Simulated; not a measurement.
Reaction (hydrogenolysis of the Si–B bond): `BC[SiH2]BO` + H₂ → `BC[SiH3]` + `BO`

Computed with an electronic-structure code on PBE0-D4/def2-TZVP structures; ΔE is electronic, products minus reactants. CBS: MP2 limit from def2 TZ/QZ plus the TZ coupled-cluster correction, frozen cores. This one scheme is used for every species. Functionals use def2-TZVPP. B3LYP here is the variant with VWN-RPA as its local correlation; programs differ in this. Each species was taken in one conformer, which may not be the lowest.

Task: Is it downhill or uphill in electronic energy at CCSD(T)/CBS, and by how much? (Estimate.)

Result: The calculation gave: Downhill: ΔE = -0.43 eV.

Task: What do these levels give: PBE-D4, r2SCAN-D4, ωB97X-V, ωB97M-V, B2PLYP, r2SCAN, PBE0, B3LYP, HF/def2-TZVPP, SCS-MP2/def2-TZVPP, CCSD/def2-TZVPP, CCSD/CBS(def2)? (Estimate.)

Result: the program gave: PBE-D4 -0.26, r2SCAN-D4 -0.35, ωB97X-V -0.45, ωB97M-V -0.45, B2PLYP -0.52, r2SCAN -0.37, PBE0 -0.40, B3LYP -0.55, HF/def2-TZVPP -0.85, SCS-MP2/def2-TZVPP -0.54, CCSD/def2-TZVPP -0.53, CCSD/CBS(def2) -0.50 eV.

Largest T1 diagnostic among the species: 0.014.

From PBE to PBE0 (25 % exact exchange), in def2-TZVPP and without D4, ΔE moves by −0.09 eV. In def2-TZVPP, CCSD(T) changes the Hartree–Fock value by +0.40 eV (the triples alone add +0.07 eV) and MP2 changes it by +0.39 eV.

Wall times of runs on species here (2 to 13 atoms): PBE0-D4/def2-TZVPP single point (4 runs), 0.05 to 3.1 s each; r2SCAN-D4/def2-TZVPP single point (4 runs), 0.2 to 5.5 s each; wB97M-V/def2-TZVPP single point (4 runs), 0.15 to 12 s each; CCSD(T)/def2-TZVPP single point (4 runs), 0.1 s to 3.1 min each. They ran on 2 to 4 threads of Arm Neoverse V1 or Arm Neoverse V2 (where recorded). Some hosts were shared, and the program was a development build.
